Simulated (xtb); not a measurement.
By single points with B3LYP-D3(BJ)/def2-SVP it is the lowest of the spin states computed. This state lies 1.04 eV below the relaxed state of multiplicity 3.

Species: aza-[2]triangulene (central N), multiplicity 1 `C1=CC2=CC=CC3=CC=CC(=C1)N23` (charge 0, multiplicity 1).

Level of theory: GFN2-xTB run with xtb.

```
xtb start.xyz --ohess tight --gfn 2 --chrg 0 --uhf 0 --iterations 400

# start.xyz
22

C     -2.418400    -1.397300     0.000700
C     -2.408200    -0.018000    -0.000400
C     -1.195200     0.689300    -0.000900
C     -1.188200     2.096700    -0.002400
C     -0.001200     2.793200    -0.002800
C      1.188100     2.095100    -0.001100
C      1.194600     0.690800     0.000400
C      2.409600    -0.019400     0.001900
C      2.419600    -1.395900     0.002800
C      1.220200    -2.076900     0.001700
C      0.000900    -1.379800     0.000800
C     -1.221700    -2.077100     0.000700
N      0.000200    -0.000100     0.000200
H     -3.353500    -1.936200    -0.000400
H     -3.323500     0.549300    -0.000900
H     -2.138900     2.602600    -0.003100
H      0.000100     3.872500    -0.003300
H      2.136900     2.604200    -0.001100
H      3.324100     0.549500     0.002100
H      3.353700    -1.936200     0.002700
H      1.185800    -3.153000     0.001800
H     -1.184900    -3.153300     0.000800
```

Output:

```
[...]
        42                          0.1504285               4.0934
       ...                                ...                  ...
        61                          0.6826273              18.5752
      -------------------------------------------------------------
                  HL-Gap            0.0492444 Eh            1.3400 eV
             Fermi-level           -0.2920672 Eh           -7.9476 eV

     #   Z          covCN         q      C6AA      α(0)
     1   6 C        2.912    -0.017    28.445     8.746
     2   6 C        2.924    -0.080    30.013     8.984
     3   6 C        2.933     0.063    26.578     8.455
     4   6 C        2.924    -0.080    30.012     8.984
     5   6 C        2.912    -0.017    28.445     8.746
     6   6 C        2.924    -0.080    30.012     8.984
     7   6 C        2.933     0.063    26.579     8.455
     8   6 C        2.924    -0.080    30.013     8.984
     9   6 C        2.912    -0.017    28.445     8.746
    10   6 C        2.924    -0.080    30.012     8.984
    11   6 C        2.933     0.063    26.578     8.455
    12   6 C        2.924    -0.080    30.013     8.984
    13   7 N        2.761     0.059    20.210     6.677
    14   1 H        0.926     0.032     2.560     2.502
    15   1 H        0.926     0.032     2.563     2.503
    16   1 H        0.926     0.032     2.563     2.503
    17   1 H        0.926     0.032     2.560     2.502
    18   1 H        0.926     0.032     2.563     2.503
    19   1 H        0.926     0.032     2.562     2.503
    20   1 H        0.926     0.032     2.560     2.502
    21   1 H        0.926     0.032     2.563     2.503
    22   1 H        0.926     0.032     2.563     2.503

 Mol. C6AA /au·bohr⁶  :       6922.384185
 Mol. C8AA /au·bohr⁸  :     173923.354892
 Mol. α(0) /au        :        134.707704

Wiberg/Mayer (AO) data.
largest (>0.10) Wiberg bond orders for each atom

 ---------------------------------------------------------------------------
     #   Z sym  total        # sym  WBO       # sym  WBO       # sym  WBO
 ---------------------------------------------------------------------------
     1   6 C    3.991 --     2 C    1.440    12 C    1.440    14 H    0.970
     2   6 C    3.977 --     1 C    1.440     3 C    1.290    15 H    0.969
     3   6 C    3.957 --     4 C    1.291     2 C    1.290    13 N    1.170
     4   6 C    3.977 --     5 C    1.440     3 C    1.291    16 H    0.969
     5   6 C    3.991 --     6 C    1.440     4 C    1.440    17 H    0.970
     6   6 C    3.977 --     5 C    1.440     7 C    1.290    18 H    0.969
     7   6 C    3.957 --     8 C    1.291     6 C    1.290    13 N    1.170
     8   6 C    3.977 --     9 C    1.440     7 C    1.291    19 H    0.969
     9   6 C    3.991 --    10 C    1.440     8 C    1.440    20 H    0.970
    10   6 C    3.977 --     9 C    1.440    11 C    1.290    21 H    0.969
    11   6 C    3.957 --    12 C    1.291    10 C    1.290    13 N    1.170
    12   6 C    3.977 --     1 C    1.440    11 C    1.291    22 H    0.969
    13   7 N    3.734 --     3 C    1.170     7 C    1.170    11 C    1.170
    14   1 H    0.998 --     1 C    0.970
    15   1 H    0.998 --     2 C    0.969
    16   1 H    0.998 --     4 C    0.969
    17   1 H    0.998 --     5 C    0.970
    18   1 H    0.998 --     6 C    0.969
    19   1 H    0.998 --     8 C    0.969
    20   1 H    0.998 --     9 C    0.970
    21   1 H    0.998 --    10 C    0.969
    22   1 H    0.998 --    12 C    0.969
 ---------------------------------------------------------------------------

Topologies differ in total number of bonds
Writing topology from bond orders to xtbtopo.mol

molecular dipole:
                 x           y           z       tot (Debye)
 q only:        0.000       0.000      -0.000
   full:        0.000       0.000      -0.000       0.001
molecular quadrupole (traceless):
                xx          xy          yy          xz          yz          zz
 q only:        0.662       0.000       0.663       0.001      -0.001      -1.326
  q+dip:        3.775       0.000       3.777       0.006      -0.008      -7.552
   full:        1.530       0.000       1.532       0.003      -0.004      -3.062

           -------------------------------------------------
          |                Geometry Summary                 |
           -------------------------------------------------

      molecular mass/u    :      167.2070008
   center of mass at/Å    :        0.0000003      -0.0000153       0.0000062
  moments of inertia/u·Å² :        0.4410097E+03   0.4410342E+03   0.8820438E+03
rotational constants/cm⁻¹ :        0.3822509E-01   0.3822296E-01   0.1911201E-01

 * 24 selected distances

     #   Z          #   Z                                           value/Å
     1   6 C        2   6 C                                       1.3774799
     2   6 C        3   6 C                                       1.4060117 (max)
     3   6 C        4   6 C                                       1.4059230
     4   6 C        5   6 C                                       1.3775374
     5   6 C        6   6 C                                       1.3775302
     6   6 C        7   6 C                                       1.4059736
     7   6 C        8   6 C                                       1.4059702
     8   6 C        9   6 C                                       1.3774927
     9   6 C       10   6 C                                       1.3774994
    10   6 C       11   6 C                                       1.4059305
     1   6 C       12   6 C                                       1.3775451
    11   6 C       12   6 C                                       1.4059205
     3   6 C       13   7 N                                       1.3801093
     7   6 C       13   7 N                                       1.3801595
    11   6 C       13   7 N                                       1.3801886
     1   6 C       14   1 H                                       1.0793307
     2   6 C       15   1 H                                       1.0768238
     4   6 C       16   1 H                                       1.0768351
     5   6 C       17   1 H                                       1.0793174
     6   6 C       18   1 H                                       1.0768349
     8   6 C       19   1 H                                       1.0768068 (min)
     9   6 C       20   1 H                                       1.0793723
    10   6 C       21   1 H                                       1.0768610
    12   6 C       22   1 H                                       1.0768450

 * 3 distinct bonds (by element types)

   Z      Z             #   av. dist./Å        max./Å        min./Å
   1 H    6 C           9     1.0776697     1.0793723     1.0768068
   6 C    6 C          12     1.3917345     1.4060117     1.3774799
   6 C    7 N           3     1.3801525     1.3801886     1.3801093

           -------------------------------------------------
          |               Frequency Printout                |
           -------------------------------------------------
 projected vibrational frequencies (cm⁻¹)
eigval :       -0.00    -0.00    -0.00     0.00     0.00     0.00
eigval :      125.71   125.79   204.46   220.35   427.64   427.69
eigval :      436.38   436.41   450.61   468.63   468.74   552.70
eigval :      620.20   620.20   655.06   727.80   746.94   747.00
eigval :      756.63   785.64   787.12   800.53   800.54   808.86
eigval :      808.90   909.17   909.26   923.07   998.58  1060.56
eigval :     1060.69  1138.20  1138.24  1152.36  1179.09  1182.80
eigval :     1182.82  1210.88  1252.04  1252.23  1345.21  1345.27
eigval :     1366.43  1383.65  1383.67  1474.21  1515.06  1565.02
eigval :     1565.05  1596.72  1596.95  3088.45  3088.76  3089.45
eigval :     3114.37  3117.02  3117.30  3121.54  3121.89  3125.58
 reduced masses (amu)
   1: 11.04   2: 11.35   3: 11.37   4: 10.80   5: 10.93   6: 11.02   7:  9.91   8:  9.91
   9:  9.44  10: 10.51  11: 10.62  12: 10.62  13:  9.93  14:  9.93  15: 10.66  16: 11.49
  17: 11.49  18: 11.20  19: 10.64  20: 10.64  21: 11.12  22: 12.53  23:  2.74  24:  2.74
  25: 10.86  26:  3.58  27:  3.20  28: 10.64  29: 10.64  30:  3.95  31:  3.95  32:  3.30
  33:  3.30  34:  3.58  35: 11.16  36: 10.45  37: 10.45  38:  3.52  39:  3.52  40:  5.44
  41:  2.27  42:  3.86  43:  3.86  44:  3.82  45:  6.21  46:  6.20  47: 11.26  48: 11.27
  49:  9.20  50:  7.99  51:  7.99  52: 10.20  53: 10.78  54: 11.24  55: 11.24  56: 11.79
  57: 11.78  58:  1.80  59:  1.80  60:  1.80  61:  1.83  62:  1.85  63:  1.84  64:  1.85
  65:  1.84  66:  1.87
 IR intensities (km·mol⁻¹)
   1:  0.01   2:  0.01   3:  0.04   4:  0.01   5:  0.01   6:  0.01   7:  0.00   8:  0.00
   9:  0.00  10:  0.83  11:  1.43  12:  1.42  13:  0.01  14:  0.01  15:  3.06  16:  1.52
  17:  0.91  18:  0.07  19:  0.01  20:  0.01  21:  0.03  22: 21.37  23:  0.01  24:  0.01
  25:  0.03  26:  0.02  27: 80.73  28:  1.95  29:  1.94  30:  0.00  31:  0.00  32:  0.01
  33:  0.01  34:  0.86  35:  0.00  36:  3.50  37:  2.71  38:  3.96  39:  3.30  40:  0.00
Molecule has the following symmetry elements: (C3) 3*(C2) (S3) 4*(sigma)
It seems to be the D3h point group
  41:  0.08  42:  0.66  43:  0.73  44:  0.08  45: 10.57  46:  8.50  47: 71.70  48: 72.09
  49:  0.03  50: 12.45  51: 11.98  52:  0.01  53:  0.01  54:  1.14  55:  1.16  56:518.03
  57:511.59  58: 54.00  59: 59.14  60:  2.49  61:  0.43  62:  1.18  63:  6.56  64: 58.07
  65: 41.27  66:  0.08
 Raman intensities (Ä⁴*amu⁻¹)
   1:  0.00   2:  0.00   3:  0.00   4:  0.00   5:  0.00   6:  0.00   7:  0.00   8:  0.00
   9:  0.00  10:  0.00  11:  0.00  12:  0.00  13:  0.00  14:  0.00  15:  0.00  16:  0.00
  17:  0.00  18:  0.00  19:  0.00  20:  0.00  21:  0.00  22:  0.00  23:  0.00  24:  0.00
  25:  0.00  26:  0.00  27:  0.00  28:  0.00  29:  0.00  30:  0.00  31:  0.00  32:  0.00
  33:  0.00  34:  0.00  35:  0.00  36:  0.00  37:  0.00  38:  0.00  39:  0.00  40:  0.00
  41:  0.00  42:  0.00  43:  0.00  44:  0.00  45:  0.00  46:  0.00  47:  0.00  48:  0.00
  49:  0.00  50:  0.00  51:  0.00  52:  0.00  53:  0.00  54:  0.00  55:  0.00  56:  0.00
  57:  0.00  58:  0.00  59:  0.00  60:  0.00  61:  0.00  62:  0.00  63:  0.00  64:  0.00
  65:  0.00  66:  0.00
 output can be read by thermo (or use thermo option).
 writing <g98.out> molden fake output.
 recommended (thermochemical) frequency scaling factor: 1.0
           -------------------------------------------------
          |             Thermodynamic Functions             |
           -------------------------------------------------

d3h symmetry found (for desy threshold:  0.10E+00) used in thermo

          ...................................................
          :                      SETUP                      :
          :.................................................:
          :  # frequencies                          60      :
          :  # imaginary freq.                       0      :
          :  linear?                             false      :
          :  only rotor calc.                    false      :
          :  symmetry                              d3h      :
          :  rotational number                       6      :
          :  scaling factor                  1.0000000      :
          :  rotor cutoff                   50.0000000 cm⁻¹ :
          :  imag. cutoff                  -20.0000000 cm⁻¹ :
          :.................................................:

    mode    ω/cm⁻¹     T·S(HO)/kcal·mol⁻¹    T·S(FR)/kcal·mol⁻¹   T·S(vib)
   ------------------------------------------------------------------------
       1    125.71    -0.89762 ( 97.56%)    -0.78336 (  2.44%)    -0.89483
       2    125.79    -0.89725 ( 97.56%)    -0.78317 (  2.44%)    -0.89448
       3    204.46    -0.62389 ( 99.64%)    -0.63929 (  0.36%)    -0.62395
       4    220.35    -0.58325 ( 99.74%)    -0.61713 (  0.26%)    -0.58334
   ------------------------------------------------------------------------

   temp. (K)  partition function   enthalpy   heat capacity  entropy
                                   cal/mol     cal/K/mol   cal/K/mol   J/K/mol
 298.15  VIB   49.0                 3945.017     33.346     20.950
         ROT  0.167E+06              888.752      2.981     26.876
         INT  0.818E+07             4833.770     36.327     47.827
         TR   0.209E+28             1481.254      4.968     41.232
         TOT                        6315.0237    41.2951    89.0583   372.6199

       T/K    H(0)-H(T)+PV         H(T)/Eh          T*S/Eh         G(T)/Eh
   ------------------------------------------------------------------------
    298.15    0.100636E-01    0.180202E+00    0.423145E-01    0.137887E+00
   ------------------------------------------------------------------------

         :::::::::::::::::::::::::::::::::::::::::::::::::::::
         ::                  THERMODYNAMIC                  ::
         :::::::::::::::::::::::::::::::::::::::::::::::::::::
         :: total free energy         -33.057869058170 Eh   ::
         ::.................................................::
         :: total energy              -33.195756539974 Eh   ::
         :: zero point energy           0.170138317501 Eh   ::
         :: G(RRHO) w/o ZPVE           -0.032250835697 Eh   ::
         :: G(RRHO) contrib.            0.137887481804 Eh   ::
         :::::::::::::::::::::::::::::::::::::::::::::::::::::

optimized geometry written to: xtbopt.xyz

           -------------------------------------------------
          | TOTAL ENERGY              -33.195756539974 Eh   |
          | TOTAL ENTHALPY            -33.015554591622 Eh   |
          | TOTAL FREE ENERGY         -33.057869058170 Eh   |
          | GRADIENT NORM               0.000268350247 Eh/α |
          | HOMO-LUMO GAP               1.340007328807 eV   |
           -------------------------------------------------

------------------------------------------------------------------------
```

Cost: about 2.2 core-seconds (a rough figure).
